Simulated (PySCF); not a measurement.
A species of formula C3H5F3O has this rotational fingerprint, computed with PBE0-D3(BJ)/def2-SVP geometry optimisation, gas phase (PySCF 2.14.0):

```
Rotational constants : A = 4654, B = 1822, C = 1759 MHz
Dipole components    : |μa| = 1.47 D, |μb| = 0.17 D, |μc| = 1.46 D
Inertial defect      : -98.62 u·Å²
κ                    : -0.96
```

Question: Which structure is it? (One computed conformer of each.)
A. `[CH3:1][O:2][CH2:3][C:4]([F:5])([F:6])[F:7]` with C1–O2–C3–C4 -86° (2,2,2-trifluoroethyl methyl ether)
B. `[F:1][CH2:2][O:3][C@H:4]([F:5])[CH2:6][F:7]` with F1–C2–O3–C4 -74°, C2–O3–C4–F5 -78°, O3–C4–C6–F7 -69°
C. `[OH:1][CH2:2][CH2:3][C:4]([F:5])([F:6])[F:7]` with H–O1–C2–C3 -69°, O1–C2–C3–C4 -176°
D. `[CH3:1][O:2][C@H:3]([F:4])[CH:5]([F:6])[F:7]` with C1–O2–C3–F4 -71°, O2–C3–C5–F6 -70°
E. `[CH3:1][CH2:2][O:3][C:4]([F:5])([F:6])[F:7]` with C1–C2–O3–C4 -178°

Answer: A. It is COCC(F)(F)F, a near-prolate asymmetric top, point group C1. The candidates at the same level (rigid rotor, commonest isotopes):

```csv
SMILES,A (MHz),B (MHz),C (MHz),μa (D),μb (D),μc (D),Δ (u·Å²),point group,rotor
COCC(F)(F)F,4654,1822,1759,1.47,0.17,1.46,-98.62,C1,near-prolate asymmetric top
FCO[C@H](F)CF,3584,1796,1337,0.19,1.51,0.18,-44.49,C1,asymmetric top
CO[C@H](F)C(F)F,3958,1914,1636,1.67,0.26,1.84,-82.77,C1,asymmetric top
CCOC(F)(F)F,5057,1650,1618,2.42,0.85,0.00,-93.88,near Cs,–
OCCC(F)(F)F,5062,1460,1443,1.16,1.04,1.23,-95.79,–,–
```

`OCCC(F)(F)F` has B 20 % too low; `CCOC(F)(F)F` has B 9 % too low; `CO[C@H](F)C(F)F` has A 15 % too low; `FCO[C@H](F)CF` has C 24 % too low. No structure here is proved a minimum.

Timing: 5 timed runs behind this (PBE0-D3(BJ)/def2-SVP geometry optimisation; inputs of 12 atoms) needed 35 s to 2.5 min of wall time each (median 54 s), on one thread of various Arm Neoverse and Intel Xeon processors. The hosts were shared, so the times are rough.
